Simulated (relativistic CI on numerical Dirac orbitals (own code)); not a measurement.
**Electric-dipole lines of Sg58+**

Calculated at this level of theory: Dirac-Coulomb-Breit CI, orbitals from a KLI potential per configuration, model QED (radiative potential, 1s self-energy scaled to tabulated hydrogen-like ionisation energies), unscaled Slater integrals (own radial code, finite nucleus).

CI space (outside the closed core [Ar] 3d10): 4s²4p⁶4d¹⁰4f², 4s²4p⁶4d⁹4f³, 4s²4p⁵4d¹⁰4f³, 4s²4p⁶4d¹⁰4f5s, 4s²4p⁶4d¹⁰4f5p, 4s²4p⁶4d¹⁰5s², 4s4p⁶4d¹⁰4f³, 4s²4p⁶4d⁹4f²5s, 4s²4p⁶4d¹⁰5s5p, 4s²4p⁶4d¹⁰4f5d, 4s²4p⁶4d⁹4f²5p, 4s²4p⁶4d¹⁰4f5f, 4s²4p⁶4d¹⁰4f5g, 4s²4p⁶4d¹⁰5p5d, 4s²4p⁵4d¹⁰4f²5s, 4s²4p⁶4d¹⁰4f6s, 4s²4p⁶4d¹⁰4f6p, 4s²4p⁶4d¹⁰4f6d, 4s²4p⁶4d¹⁰4f6f, 4s4p⁶4d¹⁰4f5s², 4s²4p⁶4d¹⁰4f7s, 4s4p⁶4d¹⁰4f²5s, 4s²4p⁶4d¹⁰4f7p, 4s²4p⁶4d¹⁰5s5d, 4s²4p⁶4d⁹5s²5d, 4s²4p⁶4d¹⁰5p², 4s²4p⁶4d⁹5s5p², 4p⁶4d¹⁰4f⁴, 4p⁶4d⁹4f⁵, 4p⁵4d¹⁰4f⁵, 4p⁶4d⁹4f⁴5s, 4s²4p⁶4d¹⁰5d², 4s²4p⁶4d⁹5s5d², 4p⁶4d¹⁰4f²5s², 4p⁶4d⁹4f³5s², 4p⁵4d¹⁰4f³5s², 4p⁶4d¹⁰4f5s²5p. Double excitations out of closed p, d and f shells are left out; levels of such configurations are missing from the list, as are those of other unlisted configurations, and high levels can miss mixing partners. These lack a partner that the ground configuration has and come out too high: 4s²4p⁶4d⁹4f²5p, 4s²4p⁵4d¹⁰4f²5s.

| λ vac (Å) | Lower | Upper | A (s⁻¹) | log gf | S velocity/length |
| --- | --- | --- | --- | --- | --- |
| 22.645 | 4s²4p⁶4d¹⁰4f² ³F2 [2] | 4s²4p⁶4d⁹4f³ ³D°1 [316] | 1.05e+13 | 0.38 | 0.73 |
| 22.928 | 4s²4p⁶4d¹⁰4f² ¹G4 [5] | 4s²4p⁶4d⁹4f³ ³D°3 [357] | 1.00e+13 | 0.74 | 0.73 |
| 22.934 | 4s²4p⁶4d¹⁰4f² ³H4 [1] | 4s²4p⁶4d⁹4f³ ³G°3 [285] | 1.25e+13 | 0.84 | 0.72 |
| 23.001 | 4s²4p⁶4d¹⁰4f² ³H5 [4] | 4s²4p⁶4d⁹4f³ ³G°4 [351] | 9.01e+12 | 0.81 | 0.72 |
| 23.068 | 4s²4p⁶4d¹⁰4f² ¹I6 [7] | 4s²4p⁶4d⁹4f³ ¹H°5 [365] | 1.13e+13 | 1.00 | 0.72 |
| 23.103 | 4s²4p⁶4d¹⁰4f² ³H6 [10] | 4s²4p⁶4d⁹4f³ ³G°5 [390] | 1.20e+13 | 1.03 | 0.72 |
| 23.183 | 4s²4p⁶4d¹⁰4f² ¹I6 [7] | 4s²4p⁶4d⁹4f³ ¹I°6 [359] | 1.36e+13 | 1.15 | 0.73 |
| 23.219 | 4s²4p⁶4d¹⁰4f² ³H5 [4] | 4s²4p⁶4d⁹4f³ ³H°5 [342] | 9.57e+12 | 0.93 | 0.73 |
| 23.355 | 4s²4p⁶4d¹⁰4f² ³H6 [10] | 4s²4p⁶4d⁹4f³ ³H°6 [388] | 1.32e+13 | 1.15 | 0.73 |
| 23.411 | 4s²4p⁶4d¹⁰4f² ³H4 [1] | 4s²4p⁶4d⁹4f³ ³H°4 [276] | 9.68e+12 | 0.85 | 0.73 |
| 23.435 | 4s²4p⁶4d¹⁰4f² ³F4 [11] | 4s²4p⁶4d⁹4f³ ³F°4 [387] | 9.51e+12 | 0.85 | 0.73 |
| 23.447 | 4s²4p⁶4d¹⁰4f² ¹G4 [5] | 4s²4p⁶4d⁹4f³ ³G°4 [338] | 6.53e+12 | 0.69 | 0.73 |
| 23.703 | 4s²4p⁶4d¹⁰4f² ³F4 [11] | 4s²4p⁶4d⁹4f³ ³G°5 [381] | 8.76e+12 | 0.91 | 0.74 |
| 23.851 | 4s²4p⁶4d¹⁰4f² ³H6 [10] | 4s²4p⁶4d⁹4f³ ³I°7 [377] | 6.36e+12 | 0.91 | 0.74 |
| 24.146 | 4s²4p⁶4d¹⁰4f² ³F2 [2] | 4s²4p⁶4d⁹4f³ ³G°3 [263] | 3.88e+12 | 0.38 | 0.73 |
| 24.167 | 4s²4p⁶4d¹⁰4f² ³F2 [2] | 4s²4p⁶4d⁹4f³ ³F°2 [261] | 7.89e+12 | 0.54 | 0.72 |
| 24.280 | 4s²4p⁶4d¹⁰4f² ³H5 [4] | 4s²4p⁶4d⁹4f³ ³I°6 [289] | 3.44e+12 | 0.60 | 0.74 |
| 24.336 | 4s²4p⁶4d¹⁰4f² ¹I6 [7] | 4s²4p⁶4d⁹4f³ ¹K°7 [314] | 3.04e+12 | 0.61 | 0.73 |
| 25.254 | 4s²4p⁶4d¹⁰4f² ³H4 [1] | 4s²4p⁶4d⁹4f³ ³I°5 [226] | 3.97e+12 | 0.62 | 0.72 |
| 28.184 | 4s²4p⁶4d¹⁰4f² ³H4 [1] | 4s²4p⁶4d⁹4f³ ³I°5 [122] | 2.76e+12 | 0.56 | 0.70 |

Terms are leading LS components. Brackets give the number of a level in order of energy, since labels repeat. The list gives strong lines, with weight on those to low levels, among the lowest 400 of 7924 levels, so that lines to higher ones, which can be the strongest, are missing. Levels whose partners in the same complex of configurations lie outside the list can be far off, and so can their lines. Rates are taken at the computed energies, electric ones in the length gauge. A velocity-to-length ratio far from 1 marks an uncertain rate.

At this charge energies of transitions that change n are usually good to better than 1 %, and those within a shell (Δn = 0) to a few per cent.

LS names give the leading component of a level, which can be under half, so a name can repeat, a term be missing and a line seem to break the LS rules.

Timing: the calculation behind this took 18 s on one thread of Arm Neoverse N1. The host was shared with other jobs.
